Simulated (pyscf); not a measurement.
Hydrogen shift: `[CH3][CH2][O-]` → `[CH3][CH-][OH]`

Gas phase, singlet surface, charge -1. Bonds broken: C2–H7. Bonds formed: O3–H7. Structures and frequencies: ωB97X-D3(BJ)/def2-SVPD in PySCF. Correlated levels are frozen-core, on RHF or UHF. ΔMP2 is the change of the MP2 total energy from the triple- to the quadruple-zeta basis.

Transition state (Å):

```xyz
8

C     -0.2868     0.5386    -0.0211
C     -0.3097    -0.7318     0.7991
O     -1.5882    -0.7837     1.6314
H     -1.1017     0.5580    -0.7659
H      0.6712     0.6456    -0.5675
H     -0.4232     1.4409     0.6227
H     -1.2378    -1.5805     0.8487
H      0.5621    -0.7501     1.4841
```

One imaginary mode, 1691i cm⁻¹; descent along it reached the two sides named.

```json
[
 {"bond": "C2–H7", "change": "breaks", "reactant side (Å)": "1.140", "saddle": "1.259", "product side": "1.958"},
 {"bond": "O3–H7", "change": "forms", "reactant side (Å)": "2.086", "saddle": "1.171", "product side": "0.955"}
]
```

Electronic energies relative to the reactant's lowest minimum found (kcal/mol):

| level | barrier | reaction energy | reverse barrier |
|---|---|---|---|
| ωB97X-D3(BJ)/def2-TZVPD | 60.2 | +37.1 | 23.2 |
| PBE/def2-TZVPD | 55.5 | +38.5 | 17.0 |
| r²SCAN/def2-TZVPD | 58.1 | +38.8 | 19.3 |
| B3LYP-D3(BJ)/def2-TZVPD | 59.9 | +37.9 | 22.0 |
| PBE0-D3(BJ)/def2-TZVPD | 58.9 | +38.0 | 20.9 |
| M06-2X/def2-TZVPD | 58.7 | +35.9 | 22.8 |
| ωB97M-D3(BJ)/def2-TZVPD | 58.9 | +35.7 | 23.2 |
| HF/def2-TZVPD | 71.0 | +36.9 | 34.1 |
| MP2/def2-QZVPPD | 56.7 | +36.3 | 20.4 |
| CCSD/def2-TZVPPD | 60.7 | +35.3 | 25.3 |
| CCSD(T)/def2-TZVPPD | 58.6 | +35.5 | 23.1 |
| CCSD(T)/def2-TZVPPD + ΔMP2(QZVPPD) | 58.4 | +35.0 | 23.4 |

With CCSD(T)/def2-TZVPPD + ΔMP2(QZVPPD) energies and thermal terms (ideal gas, 1 atm, RRHO with modes under 100 cm⁻¹ raised to 100, one conformer, R ln 2 for chiral ones without a mode under 150 cm⁻¹), in kcal/mol:

| T (K) | ΔH‡ | ΔG‡ | ΔH | ΔG |
|---|---|---|---|---|
| 298 | 55.4 | 54.8 | +34.9 | +34.0 |
| 600 | 55.6 | 54.2 | +35.5 | +32.8 |
| 900 | 55.4 | 53.5 | +35.7 | +31.5 |
| 1200 | 55.1 | 52.9 | +35.8 | +30.0 |

The same reactants have a lower exit, to H₂C⁻–CH₂–OH (barrier +37.4 kcal/mol at ωB97M-D3(BJ)/def2-TZVPD, against +58.9 kcal/mol here). One saddle was located; it need not be the lowest between these sides. For the reactant and product, the CCSD(T) − MP2 part came from the unnamed code, without density fitting; for the saddle, CCSD(T) was run in PySCF with density fitting.
